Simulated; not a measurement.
C2H6FInS, SMILES `C[CH2][In]([F])[SH]`, 11 atoms. Charge 0, multiplicity 1. Correlated methods include outer-core shells of In, which these sets cover unevenly. In: def2 effective core potential. All runs use 4 threads of a server CPU on a shared host. Correlated methods freeze the cores.

Task: How many basis functions does each run have, and how long does it take? direct RPA on PBE orbitals/def2-TZVPP energy; RKS B2PLYP (frozen core)/def2-TZVPP energy; RKS PBE0-D4/def2-TZVP relaxation (34 steps); RHF-CCSD(T)/def2-TZVPP energy; RKS SPW92/def2-TZVPP energy; RKS ωB97M-V/def2-QZVPP energy; RKS PBE0-D4/def2-TZVP frequencies; RHF-CCSD(T)/def2-SVP energy; RKS ωB97M-V/def2-SVP energy; RKS PBE-D4/def2-TZVPP energy and forces; RKS PBE0-D4/def2-SVP energy; RKS revPBE-D4/def2-TZVPP energy. (Best estimate.)

Result: The calculation gave: Other jobs shared the machine, so times are rough.

| level | job | functions | wall time | peak host memory (GiB) |
| --- | --- | --- | --- | --- |
| RKS SPW92/def2-TZVPP | energy | 269 | 2.4 s | 0.38 |
| RKS PBE0-D4/def2-SVP | energy | 116 | 2.5 s | 0.28 |
| RKS revPBE-D4/def2-TZVPP | energy | 269 | 4.5 s | 0.39 |
| RKS PBE-D4/def2-TZVPP | energy and forces | 269 | 5.5 s | 0.39 |
| RKS ωB97M-V/def2-SVP | energy | 116 | 11 s | 0.41 |
| RKS B2PLYP (frozen core)/def2-TZVPP | energy | 269 | 13 s | 0.8 |
| direct RPA on PBE orbitals/def2-TZVPP | energy | 269 | 15 s | 0.77 |
| RHF-CCSD(T)/def2-SVP | energy | 116 | 18 s | 0.7 |
| RKS ωB97M-V/def2-QZVPP | energy | 503 | 44 s | 2.4 |
| RKS PBE0-D4/def2-TZVP | relaxation (34 steps) | 216 | 4.1 min | 0.7 |
| RKS PBE0-D4/def2-TZVP | frequencies | 216 | 6.2 min | 0.68 |
| RHF-CCSD(T)/def2-TZVPP | energy | 269 | 9.9 min | 7.5 |
